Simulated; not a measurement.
`[CH3][SnH]([OH])[Cl]` + silanol → `[CH3][SnH]([Cl])[O][SiH3]` + H₂O at 500 K and 1 bar (ligand exchange at the Sn–O bond).

Calculated with an electronic-structure code (gas phase, PBE0-D4/def2-TZVP geometries, no zero-point term in ΔE). CBS: MP2 limit from def2 TZ/QZ plus the TZ coupled-cluster correction, frozen cores. This one scheme is used for every species. def2 core potentials past Kr. For Sn outer-core shells are correlated without core-valence functions, which leaves a few kJ/mol of doubt a bond. One conformer a species, not always the lowest.

```csv
species,CCSD(T)/CBS energy (Eh),H − E (kJ/mol),S (J/(mol·K))
`[CH3][SnH]([OH])[Cl]`,-790.11028,197.2,433.5
`O[SiH3]`,-366.69042,127.4,292.9
`[CH3][SnH]([Cl])[O][SiH3]`,-1080.43028,253.1,517.6
H₂O,-76.37941,73.2,206.3
```

H − E and S are ideal-gas, rigid-rotor, harmonic terms from PBE0-D4/def2-TZVP, for one conformer and one mirror image of each species. 1 Eh = 2625.50 kJ/mol, R = 8.31446 J/(mol·K).

**Question.** By hand: ΔE, ΔH, ΔS and ΔG.

**Answer.** ΔE = (-1080.43028) + (-76.37941) − (-790.11028) − (-366.69042) = -0.00899 Eh = -23.6 kJ/mol. Δ(H − E) = 253.1 + 73.2 − 197.2 − 127.4 = 1.7, so ΔH = -21.9 kJ/mol. ΔS = 517.6 + 206.3 − 433.5 − 292.9 = -2.5 J/(mol·K). ΔG = -21.9 − 500 × (-2.5)/1000 = -20.6 kJ/mol.

**Question.** By hand: the equilibrium constant, and the temperature at which ΔG would vanish if ΔH and ΔS stayed fixed.

**Answer.** log₁₀ K = −ΔG/(RT ln 10) = 2.2. ΔG = 0 at ΔH/ΔS = 8760 K, far beyond where these terms or the molecules hold.

The number of gas molecules stays the same, so ΔS is small and ΔH decides. A doubt of 5 kJ/mol in ΔE shifts log₁₀ K by 0.5 here. Other conformers and mirror images would add mixing entropy, several J/(mol·K) or more a flexible species. Modes under 60 cm⁻¹, often nearly free rotors, make the harmonic entropy too high. These are equilibria of isolated gas molecules and say nothing of rates. Largest T1 diagnostic: 0.012 (customary marks: 0.02 for closed shells, 0.045 for open ones).

Wall-clock times of runs on species here (3 to 12 atoms): PBE0-D4/def2-TZVP relaxation (4 runs), 0.8 s to 2.2 min each on 2 to 4 threads, plus one NVIDIA H100 GPU for one of the runs; PBE0-D4/def2-TZVP vibrational analysis (4 runs), 0.8 s to 2.4 min each on 2 to 4 threads, plus one NVIDIA H100 GPU for one of the runs. They ran on AMD EPYC 7R13 or Arm Neoverse V1 (where recorded). Some hosts and some GPUs were shared with other jobs. The program was a development build.
